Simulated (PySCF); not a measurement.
Magnetic shielding above rings: a mixed set.

Probes without a nucleus sit at each ring's centroid and 1 Å off its mean plane on both sides; NICS is minus the shielding there, NICSzz its component along the normal. Level: GIAO PBE0/pcSseg-1 (PySCF, non-relativistic, gas phase) on the GFN2-xTB geometries, one conformer each. Atom numbers follow the mapped SMILES.

Task: Order these rings by mean NICS(1)zz, lowest (most negative) first (ppm).
A. ring C2–N3–Si4–N5–C6 in `[CH3:1][C@@H:2]1[NH:3][SiH2:4][NH:5][C@H:6]1[C:7]([F:8])([F:9])[F:10]`
B. ring C2–N3–N4–C5–O7 in `[CH3:1][c:2]1[n:3][n:4][c:5]([CH3:6])[o:7]1`
C. ring C3–C4–P5 in `[CH2:1]=[CH:2][C@@H:3]1[CH2:4][P@@:5]1(=[O:6])[PH2:7]`
D. ring C3–N4–N5–N8–C9 in `[CH:1]#[C:2][c:3]1[n:4][n:5]([CH2:6][CH3:7])[n:8][c:9]1[CH2:10][CH3:11]`
E. ring C5–C6–C7–N8–N9–C10 in `[CH3:1][Si:2]([CH3:3])([CH3:4])[c:5]1[cH:6][cH:7][n:8][n:9][cH:10]1`
F. ring C6–C7–C8–C9–S10 in `[CH3:1][C:2]([CH3:3])([CH3:4])[P-:5][c:6]1[cH:7][cH:8][cH:9][s:10]1` (charge -1)
G. ring C4–C7–C8 in `[H]/[N:6]=[CH:5]/[C:4]1([N:2]([CH3:1])[CH3:3])[CH2:7][CH2:8]1`

Result: D (-29.8), E (-27.8), B (-25.0), G (-21.1), F (-16.9), C (-11.6), A (-2.2).

```tsv
SMILES	ring	NICS(0)	NICS(1)	NICS(1)zz	HOMA	rms pucker (Å)	ring atoms with four or more neighbours
C#Cc1nn(CC)nc1CC	5-membered ring with 3 N; formal bonds all aromatic	-12.7	-12.6	-29.8	0.96	0.00	0
C[Si](C)(C)c1ccnnc1	6-membered ring with 2 N; formal bonds all aromatic	-4.9	-11.4	-27.8	0.98	0.00	0
Cc1nnc(C)o1	5-membered ring with 2 N and O; formal bonds all aromatic	-9.1	-9.9	-25.0	0.34	0.00	0
[H]/N=C/C1(N(C)C)CC1	3-membered carbocycle; formal bonds all single	-43.3	-7.7	-21.1	–	0.00	3
CC(C)(C)[P-]c1cccs1	5-membered ring with S; formal bonds all aromatic	-9.6	-7.9	-16.9	0.74	0.00	0
C=C[C@@H]1C[P@@]1(=O)P	3-membered ring with P; formal bonds all single	-22.0	-5.8	-11.6	–	0.00	3
C[C@@H]1N[SiH2]N[C@H]1C(F)(F)F	5-membered ring with 2 N and Si; formal bonds all single	-7.7	-2.7	-2.2	–	0.11	3
```

NICS(0) gives another order. The isotropic NICS(1) gives another order. Over the 4 rings with a HOMA value its correlation coefficient with NICS(1)zz is -0.34. HOMA uses Krygowski's 1993 parameters; it is left out where a ring has a four-coordinate atom, a triple bond, no multiple bond or a kind of bond without parameters. NICS(1) and NICS(1)zz are means over the two faces.

Time and hardware: 7 timed runs behind this (PBE0/pcSseg-1 NMR shielding; inputs of 13 to 22 atoms) needed 23 s to 2.6 min of wall time each (median 42 s), on one thread of various Arm Neoverse and Intel Xeon processors (where recorded). Some hosts were shared, so the times are rough.
